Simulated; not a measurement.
The numbers below are computed, except where a source is named.
Bk96+, configuration 1s1 (the NIST ground configuration).

Level of theory: Dirac Kohn-Sham, PBE, spin-unpolarised, spherical densities, point nucleus (a radial shooting solver on a logarithmic mesh with Libxc functionals).

Energy parts (Ry):
total: -11016.0644
kinetic: 15600.6938
electron-nucleus: -26628.7731
Hartree: 77.4910
exchange-correlation: -65.4760

Orbitals (lengths in bohr, moments of r in powers of bohr):
| orbital | occ. | eigenvalue (Ry) | <1/r> |
|---|---|---|---|
| 1s1/2 | 1 | -10955.20 | 137.3 |
| 2s1/2 | 0 | -2829.207 | 37.00 |
| 2p1/2 | 0 | -2821.796 | 36.91 |
| 2p3/2 | 0 | -2393.498 | 25.79 |

The highest occupied level is 1s1/2 at -149053 eV. Summed over all electrons, <r^2> = 0.0002193 bohr^2, which gives a Langevin (diamagnetic) susceptibility term of -0.000174 x 10^-6 cm^3/mol. For comparison, the ionisation energy in NIST's Atomic Spectra Database is 149398 eV (theoretical). In exact Kohn-Sham theory the highest level is minus the ionisation energy, but local and semilocal functionals leave it too shallow, through self-interaction and a potential that decays too fast; potentials with the right tail come closer. The density falls to 0.001 e/bohr^3 at r = 0.09 bohr.

Beside tabulated values, note that spin-unpolarised runs miss the spin-polarisation part of the exchange energy of open shells.

The calculation behind this took 0.02 s of wall time on one thread (processor not recorded).
